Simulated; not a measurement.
Consider the cleavage of the Si–Ge bond: `[SiH3][SiH2][GeH2][SiH3]` + `NC(N)O` → `NC(O)N[SiH3]` + `[SiH3][SiH2][GeH3]`.

Program: an electronic-structure code. Geometries: PBE0-D4/def2-TZVP. ΔE: electronic, gas phase. CCSD(T)/CBS is the MP2 limit (def2-TZVPP, def2-QZVPP) plus CCSD(T) − MP2 in def2-TZVPP, frozen cores. Functionals use def2-TZVPP. B3LYP here is the variant with VWN-RPA as its local correlation; programs differ in this. HSE06 is defined as in plane-wave codes. For Ge outer-core shells are correlated without core-valence functions, which leaves a few kJ/mol of doubt a bond. Scalar relativity is left out up to krypton. One conformer a species, not always the lowest.

| level | ΔE (kJ/mol) | difference from CCSD(T)/CBS |
| --- | --- | --- |
| LDA (SPW92) | -15.3 | 6.1 |
| PBE-D4 | -9.2 | 12.2 |
| revPBE-D4 | -12.6 | 8.8 |
| BLYP-D4 | -21.0 | 0.4 |
| r2SCAN-D4 | -19.5 | 1.9 |
| B97M-V | -26.0 | -4.6 |
| PBE0-D4 | -12.9 | 8.5 |
| r2SCANh-D4 | -19.8 | 1.6 |
| r2SCAN0-D4 | -20.5 | 0.9 |
| HSE06-D4 | -12.6 | 8.8 |
| BHLYP-D4 | -27.2 | -5.8 |
| ωB97X-V | -24.9 | -3.5 |
| ωB97M-V | -26.1 | -4.7 |
| PBE-QIDH | -21.0 | 0.4 |
| PBE | -10.2 | 11.2 |
| revPBE | -9.2 | 12.2 |
| BLYP | -21.9 | -0.5 |
| r2SCAN | -19.9 | 1.5 |
| B3LYP | -24.8 | -3.4 |
| r2SCANh | -20.3 | 1.1 |
| r2SCAN0 | -21.1 | 0.3 |
| HSE06 | -14.0 | 7.4 |
| BHLYP | -31.1 | -9.7 |
| CAM-B3LYP | -31.1 | -9.7 |
| LC-ωPBE | -23.1 | -1.7 |
| RPA@PBE/def2-TZVPP | -25.6 | -4.2 |
| HF/def2-SVP | -38.4 | -17.0 |
| MP2/def2-SVP | -29.8 | -8.4 |
| CCSD/def2-SVP | -28.2 | -6.8 |
| CCSD(T)/def2-SVP | -27.2 | -5.8 |
| HF/def2-TZVPP | -39.5 | -18.1 |
| MP2/def2-TZVPP | -26.5 | -5.1 |
| SCS-MP2/def2-TZVPP | -30.5 | -9.1 |
| CCSD/def2-TZVPP | -25.6 | -4.2 |
| CCSD(T)/def2-TZVPP | -23.8 | -2.4 |
| HF/def2-QZVPP | -40.9 | -19.5 |
| SCS-MP2/def2-QZVPP | -30.0 | -8.6 |
| HF/CBS(def2) | -41.1 | -19.7 |
| MP2/CBS(def2) | -24.1 | -2.7 |
| CCSD/CBS(def2) | -23.2 | -1.8 |
| CCSD(T)/CBS | -21.4 | 0 |

Largest T1 diagnostic among the species: 0.013.

At CCSD(T), def2-SVP lies −5.8 kJ/mol from the extrapolated value and def2-TZVPP −2.4 kJ/mol. Leaving LDA and LC-ωPBE aside and taking each functional with its dispersion term where it has one, the values, not all of them listed here, spread over 20.2 kJ/mol, from CAM-B3LYP-D4 to PBE-D4. LDA lies −5.0 kJ/mol from PBE without D4.

CCSD(T)/CBS has its own doubt, a few kJ/mol and more with outer-core shells, so smaller differences from it don't rank the levels.

Wall-clock times of runs on species here (10 to 14 atoms): revPBE-D4/def2-TZVPP single point (4 runs), 1.4 to 3.4 s each; PBE0-D4/def2-TZVPP single point (4 runs), 2.1 to 6 s each; r2SCAN-D4/def2-TZVPP single point (4 runs), 3.3 to 8 s each; r2SCANh-D4/def2-TZVPP single point (4 runs), 3.4 to 10 s each; wB97M-V/def2-TZVPP single point (4 runs), 6.5 to 22 s each; CCSD(T)/def2-TZVPP single point (4 runs), 63 s to 16 min each. They ran on 2 to 4 threads of various AMD EPYC and Arm Neoverse processors (where recorded). Some hosts were shared, and the program was a development build.
